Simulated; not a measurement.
**Er(CH3)3 in a box, plane waves**

DFT PBE, spin-orbit coupling, plane waves, PAW, molecule in a box. The geometry was relaxed with Gaussian bases (BP86; Er lcecp-1-SVP with ECP57, C def2-SVP, H def2-SVP).

```yaml
crystal:
  lattice:
    - [14.08, 0.0, 0.0]
    - [0.0, 14.39, 0.0]
    - [0.0, 0.0, 10.77]
  atoms:
    - { symbol: Er, position: [0.46969602, 0.50296108, 0.4178273], spin: 3.0, spin_axis: [0.0, 0.0, 1.0] }
    - { symbol: C, position: [0.62397017, 0.50285962, 0.5004429] }
    - { symbol: H, position: [0.68048509, 0.52621682, 0.43463231] }
    - { symbol: H, position: [0.62815554, 0.5505205, 0.58202043] }
    - { symbol: H, position: [0.64532528, 0.43259694, 0.53416992] }
    - { symbol: C, position: [0.39264844, 0.63373871, 0.5004429] }
    - { symbol: H, position: [0.34371804, 0.66994997, 0.43463231] }
    - { symbol: H, position: [0.34837145, 0.61345518, 0.58202043] }
    - { symbol: H, position: [0.4441598, 0.68696664, 0.53416992] }
    - { symbol: C, position: [0.39246875, 0.37228492, 0.5004429] }
    - { symbol: H, position: [0.38488423, 0.31271716, 0.43463231] }
    - { symbol: H, position: [0.43256037, 0.34490757, 0.58202043] }
    - { symbol: H, position: [0.31960227, 0.38932036, 0.53416992] }
basis:
  ecutwfc: 420
  ecutrho_ratio: 4
kpoints:
  mp_grid: { grid: [1, 1, 1] }
hamiltonian:
  xc: pbe
scf:
  occupations: { method: gaussian, width: 0.01 }
output:
  forces: true
  eigenvalues: true
  populations: true
  hubbard: { sites: [{ species: Er, l: f }] }
  write_density: true
  write_potential: true
  elf: true
  volumetric_format: npy
magnetization:
  noncollinear: true
  spin_orbit: true
```

Command:
```sh
dft run input.yaml --threads 2 --pin off --max-ram 5120MiB --backend cpu --events-out ev --progress --plain --runs-dir out
```
It took 3.5 min on 2 threads of Arm Neoverse V1 (shared host), peak memory 3.4 GiB.

Q: How does the SCF go?

A: 
```
SCF iter   1: F=—  HF=-13010.379147 eV  |F-HF|=—  |Δ(HF+E_count)|=         —  Δρ=3.55e-2
preconditioner: auto → Resta (q_TF=auto, 1.418 Å⁻¹)  ε∞=1.2  [insulator: Δε(μ)=0.100 eV  Ē_g=8.722 eV  σ=0.010 eV  W_gap=1.00  n_s
spin=Noncollinear: Resta preconditioning applied to the charge; magnetization (m_x, m_y, m_z) channels mix plain (no charge-respon
SCF iter   2: F=—  HF=-13000.787929 eV  |F-HF|=—  |Δ(HF+E_count)|=    9.59e0  Δρ=5.96e-2
SCF iter   3: F=—  HF=-13026.115522 eV  |F-HF|=—  |Δ(HF+E_count)|=    2.53e1  Δρ=2.46e-1
...
SCF iter  29: F=—  HF=-12997.294664 eV  |F-HF|=—  |Δ(HF+E_count)|=   3.36e-6  Δρ=1.04e-5
SCF iter  30: F=—  HF=-12997.294667 eV  |F-HF|=—  |Δ(HF+E_count)|=   3.08e-6  Δρ=2.25e-5
SCF iter  31: F=—  HF=-12997.294669 eV  |F-HF|=—  |Δ(HF+E_count)|=   1.90e-6  Δρ=3.82e-6
SCF iter  32: F=—  HF=-12997.294670 eV  |F-HF|=—  |Δ(HF+E_count)|=   1.17e-6  Δρ=4.85e-6
SCF iter  33: F=-12997.294670 eV  HF=-12997.294670 eV  |F-HF|=2.44e-8  |Δ(HF+E_count)|=   9.58e-8  Δρ=1.44e-6
```

Q: Which levels lie next to the highest filled one (eV, counted from it)?

A: Filled: -0.91, -0.87, -0.85, -0.81, -0.50, -0.35, -0.18, -0.12, -0.10, 0.00. Empty: 0.74, 0.78, 0.79, 2.83, 2.94, 4.05, 4.18, 4.20.

Q: How is the f shell of Er1 filled?

A: Natural occupations, full = 1; spinor: 0.07, 0.11, 0.12, 1.00, 1.00, 1.00, 1.00, 1.00, 1.00, 1.00, 1.00, 1.00, 1.00, 1.00; in all 11.28 e. Spin moment (0.00, -0.01, 2.37) μB, orbital moment (0.00, -0.01, 2.20) μB.

Q: What forces are left at this geometry, relaxed with Gaussian bases (eV/Å)?

A: 
```
Er   0.00  0.00  0.38
C    0.42  0.01  0.10
H   -0.28 -0.11  0.21
H   -0.08 -0.20 -0.29
H   -0.13  0.30 -0.14
C   -0.21  0.36  0.10
H    0.24 -0.19  0.21
H    0.21  0.03 -0.29
H   -0.19 -0.26 -0.14
C   -0.20 -0.37  0.10
H    0.04  0.30  0.21
H   -0.13  0.17 -0.29
H    0.33 -0.03 -0.14
```

The open shells may stand above their lowest state.

The highest of the empty levels listed lie near the vacuum level and may be states of the box.

The forces come from the other functional as well as from the basis.

A frequency check found unstable modes (3, the lowest at -41 cm⁻¹), so the relaxed geometry is probably a saddle point. An lcecp potential fixes the number of 4f electrons, so in runs with it no electron can move into or out of that shell.
